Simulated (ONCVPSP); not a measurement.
## PBEsol ONCV dataset for praseodymium (Pr), scalar-relativistic all-electron reference.

ONCVPSP 4.0.1 was run on this input:

```
# ATOM AND REFERENCE CONFIGURATION
# atsym  z   nc   nv     iexc    psfile
  Pr 59.00    9    5  -116133      upf
#
#   n    l    f
    1    0    2.00
    2    0    2.00
    2    1    6.00
    3    0    2.00
    3    1    6.00
    3    2   10.00
    4    0    2.00
    4    1    6.00
    4    2   10.00
    4    3    3.00
    5    0    2.00
    5    1    6.00
    5    2    0.50
    6    0    1.50
#
# PSEUDOPOTENTIAL AND OPTIMIZATION
# lmax
    3
#
#   l,   rc,      ep,       ncon, nbas, qcut
    0    2.10    0.00    4    8    6.50
    1    2.00    0.00    3    7    3.80
    2    3.85    0.00    4    8    4.40
    3    0.95    0.00    4    9   14.80
#
# LOCAL POTENTIAL
# lloc, lpopt,  rc(5),   dvloc0
    4    5    0.80    2.00
#
# VANDERBILT-KLEINMAN-BYLANDER PROJECTORs
# l, nproj, debl
    0    3    3.30
    1    2    3.10
    2    3    3.00
    3    2    3.20
#
# MODEL CORE CHARGE
# icmod, fcfact, rcfact
    1    0.60    0.00
#
# LOG DERIVATIVE ANALYSIS
# epsh1, epsh2, depsh
   -3.00    5.00    0.02
#
# OUTPUT GRID
# rlmax, drl
    6.00    0.01
#
# TEST CONFIGURATIONS
# ncnf
    4
# nvcnf
#   n    l    f
    5
    4    3    3.00
    5    0    2.00
    5    1    6.00
    5    2    0.00
    6    0    2.00
#
    5
    4    3    3.00
    5    0    2.00
    5    1    6.00
    5    2    0.00
    6    0    1.00
#
    5
    4    3    3.00
    5    0    2.00
    5    1    6.00
    5    2    0.00
    6    0    0.00
#
    5
    4    3    1.00
    5    0    2.00
    5    1    6.00
    5    2    0.00
    6    0    0.00
#
```

Command:

```bash
oncvpsp.x < Pr.dat > Pr.out
```

Resulting log (shortened: citation, most of the input echo, consistency checks and plot data are left out):

```
ONCVPSP  (Optimized Norm-Conservinng Vanderbilt PSeudopotential)
scalar-relativistic version 4.0.1

LXC   Exchange
LXC     Perdew, Burke & Ernzerhof SOL (GGA)
LXC   Correlation
LXC     Perdew, Burke & Ernzerhof SOL (GGA)

sratom123: lschfb convergence ERROR n,l,iter=   4   3   4
```

The run stopped because the all-electron bound-state solver failed for one shell.

The run took about 0.08 s on one core of a shared server CPU.
